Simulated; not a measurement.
Reactions of CH6NO2Sb, SMILES `OC(O)[NH][SbH2]`.

Program: an electronic-structure code. Geometries: PBE0-D4/def2-TZVP. ΔE: electronic, gas phase. CBS: MP2 limit from def2 TZ/QZ plus the TZ coupled-cluster correction, frozen cores. This one scheme is used for every species, atoms too. For atomizations the MP2-based limit and the directly extrapolated one differ by several kJ/mol either way, and by 10 to 25 for some Ge, Se and Sn compounds, so smaller differences from it don't rank the levels. No spin–orbit coupling; open shells (•) take unrestricted orbitals. Spin–orbit coupling would lower the free atoms: a little for C, O. Elements past krypton have def2 core potentials. Bonds to Br, Sb are less sure, by a few kJ/mol each and by 10 to 20 or more in all where they break to atoms, as the def2 sets lack core-valence functions. Scalar relativity is left out up to krypton. One conformer a species, not always the lowest.

Problem. Order these by ΔE at CCSD(T)/CBS, lowest first. (Estimate.)
A. `OC(O)[NH][SbH2]` + `C=NCO` → `C=NC[O][SbH2]` + `NC(O)O`
B. `OC(O)[NH][SbH2]` + `C#CO` → `C#C[O][SbH2]` + `NC(O)O`
C. `OC(O)[NH][SbH2]` + H₂O → `[OH][SbH2]` + `NC(O)O`
D. `OC(O)[NH][SbH2]` → C• + 6 H• + N• + 2 O• + Sb•
E. `OC(O)[NH][SbH2]` + SiH₄ → `[SbH3]` + `OC(O)N[SiH3]`
F. `OC(O)[NH][SbH2]` + `[CH3][AlH][SiH3]` → `[CH3][AlH][SiH2][SbH2]` + `NC(O)O`
G. `OC(O)[NH][SbH2]` + HBr → `OC(O)Br` + `[NH2][SbH2]`

Solution. F (-0.93 eV), E (-0.64 eV), B (-0.46 eV), A (-0.31 eV), C (-0.17 eV), G (+0.17 eV), D (+38.04 eV).

Largest T1 diagnostic: 0.015, for `C#C[O][SbH2]`.

Wall-clock times of runs on species here (2 to 12 atoms): PBE0-D4/def2-TZVP relaxation (16 runs), 0.8 to 76 s each; PBE0-D4/def2-TZVP vibrational analysis (14 runs), 0.8 s to 3.7 min each. They ran on 2 to 4 threads of various AMD EPYC, Arm Neoverse and Intel Xeon processors (where recorded). Some hosts were shared with other jobs. The program was a development build.
